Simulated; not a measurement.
Ga3+, configuration [Ne] 3s2 3p5.5 3d10 4s0.5 (fractional occupations, a model configuration). Calculated with a radial shooting solver on a logarithmic mesh with Libxc functionals: Dirac Kohn-Sham, PBE, spin-unpolarised, spherical densities, point nucleus; open shells fill j = l - 1/2 first.

Normalised radial functions P(r) = r R(r) (large component), r in bohr:

| r | 2p3/2 | 3p3/2 | 4p1/2 |
|---|---|---|---|
| 0.002761 | 0.0065 | 0.0025 | 0.0012 |
| 0.003163 | 0.0085 | 0.0033 | 0.0015 |
| 0.003595 | 0.0109 | 0.0042 | 0.0018 |
| 0.004119 | 0.0141 | 0.0055 | 0.0023 |
| 0.004719 | 0.0183 | 0.0071 | 0.0028 |
| 0.005363 | 0.0234 | 0.0090 | 0.0035 |
| 0.006145 | 0.0303 | 0.0117 | 0.0045 |
| 0.00704 | 0.0392 | 0.0151 | 0.0056 |
| 0.008066 | 0.0505 | 0.0195 | 0.0071 |
| 0.009167 | 0.0640 | 0.0247 | 0.0089 |
| 0.0105 | 0.0822 | 0.0318 | 0.0112 |
| 0.01203 | 0.1052 | 0.0406 | 0.0141 |
| 0.01368 | 0.1324 | 0.0511 | 0.0175 |
| 0.01567 | 0.1683 | 0.0649 | 0.0219 |
| 0.01795 | 0.2130 | 0.0821 | 0.0274 |
| 0.02057 | 0.2683 | 0.1033 | 0.0341 |
| 0.02337 | 0.3316 | 0.1276 | 0.0417 |
| 0.02678 | 0.4129 | 0.1586 | 0.0514 |
| 0.03068 | 0.5104 | 0.1956 | 0.0629 |
| 0.03487 | 0.6184 | 0.2365 | 0.0755 |
| 0.03995 | 0.7517 | 0.2864 | 0.0908 |
| 0.04577 | 0.9041 | 0.3428 | 0.1079 |
| 0.05244 | 1.0748 | 0.4049 | 0.1266 |
| 0.0596 | 1.2493 | 0.4667 | 0.1450 |
| 0.06828 | 1.4447 | 0.5333 | 0.1646 |
| 0.07823 | 1.6427 | 0.5963 | 0.1826 |
| 0.08891 | 1.8217 | 0.6470 | 0.1965 |
| 0.1019 | 1.9915 | 0.6844 | 0.2057 |
| 0.1167 | 2.1251 | 0.6959 | 0.2065 |
| 0.1337 | 2.2067 | 0.6721 | 0.1958 |
| 0.152 | 2.2231 | 0.6090 | 0.1729 |
| 0.1741 | 2.1670 | 0.4922 | 0.1331 |
| 0.1995 | 2.0323 | 0.3211 | 0.0767 |
| 0.2267 | 1.8389 | 0.1129 | 0.0099 |
| 0.2597 | 1.5775 | -0.1485 | -0.0718 |
| 0.2976 | 1.2816 | -0.4337 | -0.1577 |
| 0.3409 | 0.9798 | -0.7180 | -0.2384 |
| 0.3875 | 0.7154 | -0.9589 | -0.2998 |
| 0.4439 | 0.4757 | -1.1595 | -0.3387 |
| 0.5086 | 0.2904 | -1.2805 | -0.3412 |
| 0.578 | 0.1672 | -1.3112 | -0.3048 |
| 0.6622 | 0.0838 | -1.2570 | -0.2242 |
| 0.7587 | 0.0373 | -1.1281 | -0.1047 |
| 0.8692 | 0.0145 | -0.9488 | 0.0445 |
| 0.9879 | 0.0052 | -0.7588 | 0.2006 |
| 1.132 | 0.0015 | -0.5596 | 0.3684 |
| 1.297 | 0.0003 | -0.3832 | 0.5219 |
| 1.474 | 0.0001 | -0.2491 | 0.6388 |
| 1.689 | 0.0000 | -0.1445 | 0.7204 |
| 1.935 | 0.0000 | -0.0758 | 0.7486 |
| 2.216 | 0.0000 | -0.0354 | 0.7207 |
| 2.519 | 0.0000 | -0.0154 | 0.6483 |
| 2.886 | 0.0000 | -0.0055 | 0.5353 |
| 3.306 | 0.0000 | -0.0017 | 0.4040 |
| 3.758 | 0.0000 | -0.0004 | 0.2828 |
| 4.305 | 0.0000 | -0.0001 | 0.1736 |
| 4.933 | 0.0000 | 0.0000 | 0.0941 |
| 5.651 | 0.0000 | 0.0000 | 0.0444 |
| 6.423 | 0.0000 | 0.0000 | 0.0190 |
| 7.358 | 0.0000 | 0.0000 | 0.0065 |

2p3/2: eigenvalue -1129.3 eV, 0 radial nodes, <r> = 0.192 bohr, 90 % of the charge inside 0.313 bohr. 3p3/2: eigenvalue -136.31 eV, 1 radial node at r = 0.241 bohr, <r> = 0.678 bohr, 90 % of the charge inside 1.04 bohr. 4p1/2 (empty): eigenvalue -28.687 eV, 2 radial nodes at r = 0.231, 0.836 bohr, <r> = 2.23 bohr, 90 % of the charge inside 3.29 bohr.

Cost: the calculation behind this took 0.12 s on one thread of Arm Neoverse V2. The host was shared with other jobs, which can slow a run.
